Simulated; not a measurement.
Reactions of ClFH6Si3, SMILES `F[SiH]([SiH3])[SiH2]Cl`.

Calculated with an electronic-structure code (gas phase, PBE0-D4/def2-TZVP geometries, no zero-point term in ΔE). CCSD(T)/CBS is the MP2 limit (def2-TZVPP, def2-QZVPP) plus CCSD(T) − MP2 in def2-TZVPP, frozen cores. This one scheme is used for every species. One conformer a species, not always the lowest.

Q: Order these by ΔE at CCSD(T)/CBS, lowest first. (Best estimate.)
A. `F[SiH]([SiH3])[SiH2]Cl` + `F[SiH](F)S` → `F[SiH](F)S[SiH2]Cl` + `F[SiH2][SiH3]`
B. `F[SiH]([SiH3])[SiH2]Cl` + `CO[SiH2]F` → `F[SiH2]OC[SiH3]` + `F[SiH2][SiH2]Cl`
C. `F[SiH]([SiH3])[SiH2]Cl` + H₂ → `F[SiH2][SiH3]` + `[SiH3]Cl`
D. `F[SiH]([SiH3])[SiH2]Cl` + `C=CCC` → `C[SiH2][SiH](F)[SiH3]` + `C=CCCl`
E. `F[SiH]([SiH3])[SiH2]Cl` + `O[SiH3]` → `F[SiH]([SiH3])O[SiH3]` + `[SiH3]Cl`

A: E (-131.4 kJ/mol), A (-69.4 kJ/mol), C (-22.0 kJ/mol), B (+19.0 kJ/mol), D (+112.7 kJ/mol).

Largest T1 diagnostic: 0.013, for `F[SiH]([SiH3])O[SiH3]`.

Wall-clock times of runs on species here: PBE0-D4/def2-TZVP vibrational analysis (10 runs), 0.15 s to 3.5 min each. They ran on 2 to 4 threads of Arm Neoverse V1 (where recorded). Some shared hosts; development build.
